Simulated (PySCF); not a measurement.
silylphosphine (H₅PSi), SMILES [SiH3]P. Atoms are numbered in the order given.

```xyz
7

Si    -1.0967    -0.0069     0.0000
P      1.1674     0.1185     0.0000
H     -1.5925     0.6959     1.2062
H     -1.5925     0.6959    -1.2062
H     -1.6210    -1.3928     0.0000
H      1.3238    -0.8394     1.0358
H      1.3238    -0.8394    -1.0358
```
Charge 0, spin multiplicity 1.

Geometry optimised at B3LYP-D3(BJ)/def2-TZVP.

All values below come from PySCF with PBE/def2-TZVPD.

Mulliken values depend strongly on the basis, most of all with diffuse functions as here. ESP charges are fitted to the potential on shells at 1.4 to 2.0 van der Waals radii. Atomic charges (e):

```tsv
atom	ESP fit	IAO	Mulliken	meta-Löwdin
Si1	0.19	0.38	0.09	0.30
P2	-0.23	-0.11	-0.26	-0.15
H3	-0.03	-0.09	-0.01	-0.07
H4	-0.03	-0.09	-0.01	-0.07
H5	-0.07	-0.10	-0.01	-0.07
H6	0.09	0.01	0.10	0.03
H7	0.09	0.01	0.10	0.03
```
